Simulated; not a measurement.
Program: an electronic-structure code. Geometries: PBE0-D4/def2-TZVP. ΔE: electronic, gas phase. CCSD(T)/CBS adds triple-zeta CCSD(T) − MP2 to the extrapolated MP2 energy (def2 sets, frozen cores). This one scheme is used for every species. DFT in def2-TZVPP. For Ga outer-core shells are correlated without core-valence functions, which leaves a few kJ/mol of doubt a bond. Scalar relativity is left out up to krypton. One conformer a species, not always the lowest. Close contacts that the SMILES don't draw, and that count in the energies: Ga···S 2.53 Å in `S[PH][GaH2]`.

Reaction (ligand exchange at a Ga–C bond): `B[CH]([GaH2])[SiH2]F` + `PS` → `S[PH][GaH2]` + `BC[SiH2]F`

| level | ΔE (kcal/mol) |
| --- | --- |
| PBE-D4 | -9.5 |
| ωB97M-V | -7.0 |

(1) What does CCSD(T)/CBS give? (Best estimate.)

Largest T1 diagnostic among the species: 0.014.

Answers

(1) The program gave: -6.9 kcal/mol. The listed levels differ from it by -2.6, -0.1 kcal/mol.

From PBE to PBE0 (25 % exact exchange), in def2-TZVPP and without D4, ΔE moves by +0.9 kcal/mol. In def2-TZVPP, CCSD(T) changes the Hartree–Fock value by −2.2 kcal/mol (the triples alone add −0.7 kcal/mol) and MP2 changes it by −2.1 kcal/mol.

CCSD(T)/CBS has its own doubt, a few kJ/mol and more with outer-core shells, so smaller differences from it don't rank the levels.

Wall-clock times of runs on species here (5 to 12 atoms): PBE-D4/def2-TZVPP single point (4 runs), 0.95 to 4.7 s each; CCSD(T)/def2-TZVPP single point (4 runs), 4.2 s to 6.2 min each. They ran on 2 to 4 threads of various AMD EPYC and Arm Neoverse processors. The hosts were shared, and the program was a development build.
